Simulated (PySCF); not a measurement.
`[Br][Cu]<-[S]1CCCC1` (Cu(THT)Br) (singlet state). Method: PBE0-D3(BJ)/def2-SVP geometry optimisation, gas phase (PySCF 2.14.0).

```
atom  x, y, z in Å
Cu1    1.2257    1.0807   -2.0052
S2     1.1736    1.1189    0.2057
C3     1.2006   -0.7077    0.5171
C4    -0.2276   -1.1011    0.8800
C5    -1.1688   -0.1676    0.1288
C6    -0.6539    1.2370    0.3889
H7     1.9237   -0.9084    1.3193
H8     1.5487   -1.1998   -0.4007
H9    -0.4086   -2.1596    0.6395
H10   -0.3814   -0.9810    1.9649
H11   -1.1350   -0.3760   -0.9544
H12   -2.2131   -0.2744    0.4607
H13   -1.0240    1.9894   -0.3201
H14   -0.8694    1.5748    1.4140
Br15   0.9767    0.7988   -4.1944
```

Q: Work out the bond lengths Cu1–Br15, S2–C3, C4–C5, C4–H9, C5–C6, C5–H11, C6–H13, C6–H14 in pm.

A: For Cu1–Br15 the difference vector is (-0.2490, -0.2819, -2.1892) Å, of length 2.2213 Å. Cu1–Br15 222.1; S2–C3 185.3; C4–C5 152.4; C4–H9 110.0; C5–C6 151.8; C5–H11 110.4; C6–H13 109.8; C6–H14 110.1 pm.

Q: What are the angles C4–C3–H7, C4–C3–H8, C3–C4–H9, S2–C6–C5?

A: From the scalar product of the two bond vectors; for C4–C3–H7 it is -0.6627 Å² over 1.5252 × 1.0984 Å², cos θ = -0.3956. C4–C3–H7 113.3°; C4–C3–H8 112.3°; C3–C4–H9 110.5°; S2–C6–C5 105.1°.

Q: Where is the centre of mass (commonest isotopes), and what is the radius of gyration?

A: Mass 229.883 u; centre at (0.778, 0.677, -1.842) Å; Rg = √(Σ m r²/M) = 2.215 Å. As Ia + Ib + Ic = 2 Σ m r², the three principal moments sum to 2255.2 u·Å².

Q: How far apart are these pairs, which share no bond: Cu1···H11, Cu1···H13, Cu1···H14, S2···H12, C4···H8, C6···H8, C6···H10?

A: Cu1···H11 2.966 Å (4 bonds apart); Cu1···H13 2.954 Å (3 bonds apart); Cu1···H14 4.040 Å (3 bonds apart); S2···H12 3.671 Å (3 bonds apart); C4···H8 2.192 Å (2 bonds apart); C6···H8 3.378 Å (3 bonds apart); C6···H10 2.735 Å (3 bonds apart).

Q: What is the repulsion energy of the bare nuclei, Σ ZA·ZB/RAB?

A: 915.06 Eh over 105 pairs, with full nuclear charges and distances in bohr; the largest single term is 241.80 Eh (Cu1 with Br15).

Q: Write the matrix of distances between heavy atoms (Å, lower triangle).

A: 
```
Cu1   0.000
S2    2.212  0.000
C3    3.092  1.853  0.000
C4    3.898  2.710  1.525  0.000
C5    3.442  2.674  2.461  1.524  0.000
C6    3.048  1.840  2.690  2.427  1.518  0.000
Br15  2.221  4.416  4.952  5.551  4.922  4.884  0.000
```

No frequency check.

Timing: the PBE0-D3(BJ)/def2-SVP geometry optimisation behind this (15 atoms in its input) took 2.9 min of wall time on one thread of Arm Neoverse V2, with a peak memory of 0.81 GiB. The host was shared with other jobs, which can slow a run.
